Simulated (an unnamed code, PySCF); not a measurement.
Gas-phase reaction R1 + R2 → P1, each structure at its B3LYP-D3(BJ)/def2-TZVP stationary point, reached from a drawn start (curvature not checked).
R1, H2O (SMILES O) (charge 0, multiplicity 1, Z-matrix in Å and degrees):
```
O
H 1 0.9627
H 1 0.9627 2 105.24
```
R2, ClCuH2O (SMILES O.[Cl][Cu]) (charge 0, multiplicity 1):
```xyz
5

Cl    -3.0702     0.0000     0.0000
Cu    -0.9802     0.0000     0.0000
O      0.9796     0.0000     0.0000
H      1.5354    -0.2157     0.7549
H      1.5354     0.2157    -0.7549
```
P1, ClCuH4O2 (SMILES O.O.[Cl][Cu]) (charge 0, multiplicity 1):
```xyz
8

Cl    -2.7754    -0.1618     0.8086
Cu    -1.3729     0.0767    -0.7425
O      0.4317     0.2045    -1.5292
H      0.9108     0.0980    -0.6722
H      0.6989     1.0458    -1.9170
O      0.8952    -0.1678     1.1257
H     -0.0388    -0.1280     1.3971
H      1.2507    -0.9674     1.5293
```

P less R. No zero-point or thermal terms; no spin–orbit coupling. One arrangement of each flexible species, with no search for the lowest. No counterpoise correction.

Cores are frozen in the correlated methods.

Programs: unnamed code; PySCF for the D3/D4 terms. Each number belongs to the level named beside it.

Q: One of these levels gives -13.54 kcal/mol for the reaction energy. Which?
A. r2SCAN-D4/def2-TZVPPD
B. B2PLYP/def2-TZVPPD
C. PBE/def2-TZVPPD
D. BLYP/def2-TZVPPD

A: A, r2SCAN-D4/def2-TZVPPD. The others give -12.08 (PBE/def2-TZVPPD), -9.39 (BLYP/def2-TZVPPD), -10.74 (B2PLYP/def2-TZVPPD)
